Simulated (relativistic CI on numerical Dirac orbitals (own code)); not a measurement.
Slater and spin-orbit integrals, Ds⁸²⁺

These numbers are calculated, not measured: Dirac-Coulomb-Breit CI, orbitals from a KLI potential per configuration, model QED, unscaled Slater integrals (own radial code, finite nucleus).

Slater integrals F^k, G^k are unscaled and averaged over j, outside the closed core [Ne] 3s2; ζ comes from projecting the Hamiltonian with its Breit term on Σ l·s of the shell.

- 3p6 3d9 4s: ζ(3d) = 1.4064e+06, G^2(3d,4s) = 119840 cm⁻¹; <r>(3d) = 0.1064, <r^2>(3d) = 0.01316, <r>(4s) = 0.2134, <r^2>(4s) = 0.05163 (bohr units).
- 3p6 3d9 4p: ζ(3d) = 1.4069e+06, F^2(3d,4p) = 335930, G^1(3d,4p) = 108420, G^3(3d,4p) = 110510, ζ(4p) = 4.8082e+06 cm⁻¹; <r>(3d) = 0.1064, <r^2>(3d) = 0.01315, <r>(4p) = 0.2268, <r^2>(4p) = 0.05886 (bohr units).
- 3p6 3d9 4d: ζ(3d) = 1.4066e+06, F^2(3d,4d) = 351950, F^4(3d,4d) = 182370, G^0(3d,4d) = 108370, G^2(3d,4d) = 141770, G^4(3d,4d) = 113070, ζ(4d) = 528940 cm⁻¹; <r>(3d) = 0.1064, <r^2>(3d) = 0.01316, <r>(4d) = 0.2265, <r^2>(4d) = 0.05894 (bohr units).

Averages of the first 10 configurations, taken without configuration mixing, which lowers the lowest level and can move excited configurations by several eV; other configurations of the list can lie among them:

```tsv
Configuration	Parity	States	Average energy above the lowest level (eV)
3p6 3d10	even	1	0.8
3p6 3d9 4s	even	20	4010.4
3p6 3d9 4p	odd	60	4805.3
3p6 3d9 4d	even	100	5473.2
3p5 3d10 4s	odd	12	5761.8
3p6 3d9 4f	odd	140	5841.3
3p6 3d8 4s2	even	45	8076.5
3p5 3d10 4p	even	36	6557.2
3p6 3d8 4s 4p	odd	540	8861.7
3p6 3d8 4s 4d	even	900	9535.3
```

Time and hardware: the run behind this needed 1.6 s of wall time on one thread (processor not recorded).
